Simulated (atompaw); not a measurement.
Cutoff test, bismuth, PAW (atompaw)

- Element: bismuth (Bi)
- Generator: atompaw 4.2.0.5
- Type: PAW
- Functional: LDA (PW92)
- Relativity: scalar-relativistic
- Frozen core: [Xe] 4f14
- Valence charge: 15
- Reference configuration: 5d10 6s2 6p3
- Partial waves: 6s (bound): rc 2.20 bohr; 6s channel at 0.05 Ry: rc 2.20 bohr; 6p (bound): rc 2.40 bohr; 6p channel at 0.05 Ry: rc 2.40 bohr; 5d (bound): rc 2.05 bohr; 5d channel at -1.7 Ry: rc 2.40 bohr
- Local potential: bessel scheme, radius 2.40 bohr
- Core correction: smooth core density matched at 2.15 bohr
- Augmentation charge: besselshape compensation charge, radius 2.10 bohr; PAW radius 2.40 bohr; waves and projectors: custom rrkj vanderbiltortho

The pseudo-atom Hamiltonian at the reference potential is diagonalised in spherical Bessel functions j_l(qr) that vanish at 20 bohr, with q² up to the cutoff. All-electron valence levels (Ry): 6s -1.0847, 6p -0.3505, 5d -1.9983.

Question: How do the lowest levels (Ry) of each channel move with the cutoff, and are there ghosts?

Answer:

```csv
cutoff (Ry),s #1,s #2,p #1,p #2,d #1,d #2,f #1,f #2,Σ f·Δε (mRy)
8,-1.0844,-0.0474,-0.3503,0.0252,-1.4479,0.0552,0.1091,0.2289,5505.4
12,-1.0844,-0.0475,-0.3504,0.0252,-1.7916,0.0533,0.1091,0.2289,2067.6
15,-1.0846,-0.0475,-0.3505,0.0252,-1.8898,0.0524,0.1091,0.2289,1085.5
21,-1.0846,-0.0475,-0.3505,0.0252,-1.9910,0.0510,0.1091,0.2289,73.5
30,-1.0847,-0.0475,-0.3505,0.0252,-1.9975,0.0508,0.1091,0.2289,8.5
40,-1.0847,-0.0475,-0.3505,0.0252,-1.9982,0.0508,0.1091,0.2289,1.6
45,-1.0847,-0.0475,-0.3505,0.0252,-1.9982,0.0508,0.1091,0.2289,0.8
55,-1.0847,-0.0475,-0.3505,0.0252,-1.9983,0.0508,0.1091,0.2289,0.6
400,-1.0847,-0.0475,-0.3505,0.0252,-1.9983,0.0508,0.1091,0.2289,0.0
```

Result: no extra level below or beside the all-electron valence levels (s, p, d, f tested); 10 mRy is reached at 30 Ry and 1 mRy at 45 Ry.

The atompaw run behind this needed 28 s on one thread (processor not recorded).
